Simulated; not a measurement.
Harmonic frequencies (cm⁻¹) at PBE0-D4/def2-TZVP from the program: 23, 86, 106, 123, 143, 176, 213, 224, 275, 284, 308, 337, 409, 422, 488, 508, 555, 559, 648, 663, 722, 808, 821, 830, 875, 925, 936, 949, 1013, 1046, 1170, 1353, 1643, 2267, 3106, 3128, 3805, 3817, 3923.

Each molecule was computed in one conformer, which needn't be the lowest.

(1) Which molecule is it?
A. `O[SiH](Cl)/C=C\[Si](O)(O)Cl`
B. `CN([SiH2]O)[SiH2]F`
C. `F[SiH2]C#[C][GeH3]`
D. `O[SiH2]/C=C/[SiH3]`

## Answers

(1) A.

Wall-clock times of runs on species here: PBE0-D4/def2-TZVP vibrational analysis (4 runs), 2.9 to 9 min each. They ran on 2 to 4 threads (processor not recorded), plus one NVIDIA H100 GPU for 2 of the runs. Some shared GPUs; development build.
